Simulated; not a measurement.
Saddle point of C₂H₁₁AsSi, closed shell (C₂H₈Si (C[SiH2]C) + AsH₃ → C₂H₉AsSi ([CH3][SiH]([CH3])[AsH2]) + H₂; bonds formed: Si1–As7, H2–H6; bonds broken: Si1–H2, H6–As7), PBE0-D4/def2-TZVP structure:

```xyz
15
angstrom
Si -0.2232 -0.0947 -0.4037
H 0.7839 -0.1395 1.0736
C -1.5940 1.0165 0.2172
C -0.6115 -1.9231 -0.1961
H -0.0749 0.0815 -1.8777
H 1.4871 0.5273 1.4388
As 2.0162 1.3916 0.0229
H -1.4058 2.0582 -0.0472
H -2.5422 0.7154 -0.2371
H -1.7000 0.9514 1.3022
H -0.8628 -2.1652 0.8384
H -1.4501 -2.2029 -0.8413
H 0.2487 -2.5321 -0.4859
H 3.1820 2.2334 -0.5889
H 2.7467 0.0823 -0.2151
```

Energies are electronic, without zero-point energy. Barriers and step energies count from the start structure reached by relaxing down the imaginary mode; all methods use the PBE0-D4 structures, on which another method's saddle can fall below an end. Program: an electronic-structure code. Basis: def2-TZVPP, with def2-QZVPP for the basis limit. Cores are frozen in the correlated methods. Filled d shells of the heavier atoms are correlated. The def2 sets are not built for correlating such inner shells, so the correlated values are less sure here. B3LYP uses VWN-RPA correlation. Extrapolation: Hartree–Fock as exp(−7.88 √X), correlation as X^−2.97.

| method | barrier (kJ/mol) | step energy (kJ/mol) |
| --- | --- | --- |
| SPW92 | 179.1 | -8.7 |
| PBE-D4 | 204.1 | -15.3 |
| BLYP-D4 | 226.0 | -8.9 |
| r2SCAN-D4 | 227.9 | -11.2 |
| B97M-V | 240.0 | 1.4 |
| PBE0-D4 | 232.0 | -11.9 |
| B3LYP-D4 | ? | -5.7 |
| r2SCAN0-D4 | 246.8 | -9.3 |
| BHLYP-D4 | ? | -1.1 |
| CAM-B3LYP-D4 | 268.6 | 1.1 |
| wB97X-V | 272.1 | -3.7 |
| wB97M-V | 261.9 | -4.8 |
| B2PLYP | 261.0 | -2.8 |
| PBE-QIDH | ? | -9.5 |
| RPA on PBE | 266.8 | -0.8 |
| HF | 361.0 | 16.7 |
| MP2 | 255.8 | -14.1 |
| CCSD | 281.9 | -0.4 |
| CCSD(T) | 264.2 | -5.2 |

Fill in the withheld barriers. (An estimate is asked for; the value comes from the calculation.)

By the calculation: BHLYP-D4 282.2; B3LYP-D4 247.8; PBE-QIDH 255.9 kJ/mol. Each is the energy of the saddle less that of the start structure, by the same method.

For comparison, the barrier by CCSD(T) at an estimated basis limit (MP2 extrapolated from triple and quadruple zeta, plus CCSD(T) − MP2 in triple zeta) is 256.3 kJ/mol.

T1 diagnostic: at most 0.011.

Labels in which every atom is bracketed show which atoms are joined, not bond orders.

For scale, one of the runs: CCSD(T)/def2-TZVPP, 306 basis functions, launched by `dft run in.yaml --threads 8 --pin off --events-out ev --progress --plain --max-ram 19148MiB`. Hardware: 8 CPU threads of an Intel Xeon, shared host. Wall time 4.6 min; peak host memory 10 GiB.
